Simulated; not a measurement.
Stepwise reaction of trichlorosilane with methanol, as a gas-phase model of exchange steps in deposition or etching. ΔE in kJ/mol.

Program: an electronic-structure code. Geometries: PBE0-D4/def2-TZVP. ΔE: electronic, gas phase. CBS: MP2 limit from def2 TZ/QZ plus the TZ coupled-cluster correction, frozen cores. This one scheme is used for every species. DFT in def2-TZVPP. B3LYP here is the variant with VWN-RPA as its local correlation; programs differ in this. Each species was taken in one conformer, which may not be the lowest.

```tsv
step	reaction	PBE-D4	B3LYP-D4	ωB97M-V	CCSD(T)/CBS
2	`CO[SiH](Cl)Cl` + CH₃OH → `CO[SiH](Cl)OC` + HCl	3.0	-6.9	-4.4	-5.7
```

(1) Give the row of step 1, `Cl[SiH](Cl)Cl` + CH₃OH → `CO[SiH](Cl)Cl` + HCl. (Best estimate.)

(2) By hand: ΔE of the 2 steps together at CCSD(T)/CBS.

## Answers

(1) The calculation gave: 
```json
{"step": "1", "reaction": "`Cl[SiH](Cl)Cl` + CH₃OH → `CO[SiH](Cl)Cl` + HCl", "PBE-D4": "-12.7", "B3LYP-D4": "-23.4", "ωB97M-V": "-20.4", "CCSD(T)/CBS": "-21.3"}
```

(2) (-21.3) + (-5.7) = -27.0 kJ/mol, or -13.5 kJ/mol a step.

In ΔE each step is higher than the one before. All are downhill at CCSD(T)/CBS. PBE-D4 differs from CCSD(T)/CBS by 8.6 to 8.7 kJ/mol a step. Isolated molecules leave out the surface, adducts and barriers. Largest T1 diagnostic: 0.011.

Wall-clock times of runs on species here (2 to 13 atoms): PBE-D4/def2-TZVPP single point (5 runs), 0.25 to 23 s each on 2 to 4 threads, plus one NVIDIA H100 GPU for one of the runs; PBE0-D4/def2-TZVP vibrational analysis (4 runs), 1.5 s to 2.3 min each on 2 to 4 threads. They ran on various AMD EPYC and Arm Neoverse processors (where recorded). Some hosts and some GPUs were shared, and the program was a development build.
